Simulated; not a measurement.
A set of 12 reactions (group exchange), with CCSD(T)/CBS values in kJ/mol:

```csv
reaction,ΔE
`C[As](C)[SiH3]` + `C/C=C/S` → `[SiH3]/C=C\S` + `C[As](C)C`,12.3
`[SiH3]C[O][AlH][SiH3]` + `O[SiH2]F` → `O[SiH](F)C[SiH3]` + `[OH][AlH][SiH3]`,-132.1
`OBC[SiH3]` + `OCC[AsH2]` → `[SiH3]CB[AsH2]` + `OCCO`,163.2
`[CH3][Ge]([F])([F])[F]` + `CC(C)(C)CS` → `C[C](C)(C)[Ge]([F])([F])[F]` + `CCS`,16.5
`[SiH3][SiH2][NH][GeH3]` + `N=C=CF` → `N=C=C(F)[SiH3]` + `[SiH3][NH][GeH3]`,-14.5
`O[CH2][Zn][SH]` + `CC(N)=O` → `[CH3][Zn][CH2]O` + `NC(=O)S`,127.3
`N[SiH2]N[SiH](N)O` + `[SiH3]Cl` → `N[SiH2][SiH2]Cl` + `N[SiH](N)O`,86.3
`C[CH2][InH][F]` + `OC(O)CF` → `C[CH2][In]([F])[F]` + `CC(O)O`,-156.1
`CB(O[SiH3])O[SiH3]` + `C[NH][InH][F]` → `C[NH][In]([CH3])[F]` + `[SiH3]OBO[SiH3]`,8.8
`[Cl][InH][SeH]` + `BN` → `NB[SeH]` + `[Cl][InH2]`,56.5
`NC(=O)CO` + `[SH][SnH3]` → `O[CH2][SnH2][SH]` + `NC=O`,14.3
`[SeH][SiH]1[CH2][AlH]1` + `[OH][GeH2][SH]` → `[OH][GeH]([SH])[SeH]` + `[CH2]1[AlH][SiH2]1`,6.2
```

Program: an electronic-structure code. Geometries: PBE0-D4/def2-TZVP. ΔE: electronic, gas phase. CBS: MP2 limit from def2 TZ/QZ plus the TZ coupled-cluster correction, frozen cores. This one scheme is used for every species. Double bonds are as drawn, so ΔE can hold a change between cis and trans. DFT in def2-TZVPP. B3LYP here is the variant with VWN-RPA as its local correlation; programs differ in this. def2 core potentials past Kr. For As, Ge, In, Se, Sn outer-core shells are correlated without core-valence functions, which leaves a few kJ/mol of doubt a bond. Scalar relativity is left out up to krypton. Each species was taken in one conformer, which may not be the lowest.

Q: Give the mean, mean absolute and largest difference (level minus CCSD(T)/CBS, kJ/mol) for: PBE-D4, B3LYP-D4, ωB97X-V, ωB97M-V, B2PLYP, r2SCAN, B3LYP, HF/def2-TZVPP, MP2/def2-TZVPP, HF/def2-QZVPP, MP2/def2-QZVPP, SCS-MP2/def2-QZVPP, MP2/CBS(def2), CCSD/CBS(def2). (Estimate.)

A: the program gave:
```csv
level,mean,mean absolute,largest
PBE-D4,-1.1,8.3,-16.1
B3LYP-D4,1.4,4.2,12.9
ωB97X-V,2.1,4.8,11.4
ωB97M-V,2.0,4.5,12.0
B2PLYP,0.4,2.5,6.2
r2SCAN,0.2,3.9,8.6
B3LYP,0.8,4.0,11.4
HF/def2-TZVPP,7.2,9.4,27.6
MP2/def2-TZVPP,-1.2,4.9,9.7
HF/def2-QZVPP,7.2,9.2,28.4
MP2/def2-QZVPP,-1.7,5.2,-8.3
SCS-MP2/def2-QZVPP,-0.5,3.6,-8.8
MP2/CBS(def2),-2.1,5.4,-11.2
CCSD/CBS(def2),1.0,1.4,5.6
```

The largest T1 diagnostic in the set is 0.016, for `C[NH][InH][F]` (customary mark 0.02).

CCSD(T)/CBS is a level of theory with its own doubt, and the functionals carry their triple-zeta basis error, so these figures describe this set and don't rank the functionals.

Wall times of runs on species here (4 to 18 atoms): PBE-D4/def2-TZVPP single point (48 runs), 0.35 to 13 s each on 2 to 4 threads, plus one NVIDIA H100 GPU for 4 of the runs; wB97X-V/def2-TZVPP single point (48 runs), 0.75 to 15 s each on 2 to 4 threads, plus one NVIDIA H100 GPU for 4 of the runs; CCSD(T)/def2-QZVPP single point (4 runs), 9 to 24 s each on 2 to 4 threads, plus one NVIDIA H100 GPU for one of the runs; PBE0-D4/def2-TZVP vibrational analysis (35 runs), 5.5 s to 3.4 min each on 2 to 4 threads, plus one NVIDIA H100 GPU for one of the runs. They ran on various AMD EPYC, Arm Neoverse and Intel Xeon processors (where recorded). Some hosts and some GPUs were shared with other jobs. The program was a development build.
